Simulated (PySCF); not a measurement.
# A survey of ¹⁹F NMR shifts

Computed data (PySCF): geometry: GFN2-xTB, shielding tensors at PBE0/pcSseg-1 (GIAO). No relativistic terms, one conformer, fast rotation and ring inversion assumed for equivalent nuclei, no solvent model.

Shieldings were converted by a linear fit to measured shifts: ¹⁹F: δ = 146.13 − 0.903σ +14.6 on sp3 carbon (rms 6.0 ppm, 223 shifts, 7.0 ppm with the 5 outliers that the fit left out vs CFCl3, solution or neat liquid). A few per cent of atoms miss by over 2 rms, more outside the fitted compound classes.

(1) Give the ¹⁹F shifts of `C=C/C(F)=C\C#CC#N`, `N#C[C@H]1C/C(=C/F)[SiH2]1`.

(2) Order these by ¹⁹F shift, lowest first.
A. N#Cc1ccccc1F
B. CC#C[Si@@H](C#N)CF
C. Fc1ccc([SiH3])nc1

Answers

(1) 
| compound | environment | δ (ppm) |
| --- | --- | --- |
| C=C/C(F)=C\C#CC#N | vinylic fluorine | -95.7 |
| N#C[C@H]1C/C(=C/F)[SiH2]1 | vinylic fluorine | -95.7 |

(2) B (-265.4 ppm, fluorine on an sp3 carbon), C (-126.1 ppm, aryl fluorine), A (-103.3 ppm, aryl fluorine).

Cost: 5 timed runs behind this (PBE0/pcSseg-1 NMR shielding; inputs of 13 to 14 atoms) took 37 to 91 s of wall time each (median 39 s), on one thread of various Arm Neoverse and Intel Xeon processors (where recorded). Some hosts were shared with other jobs, which can slow a run.
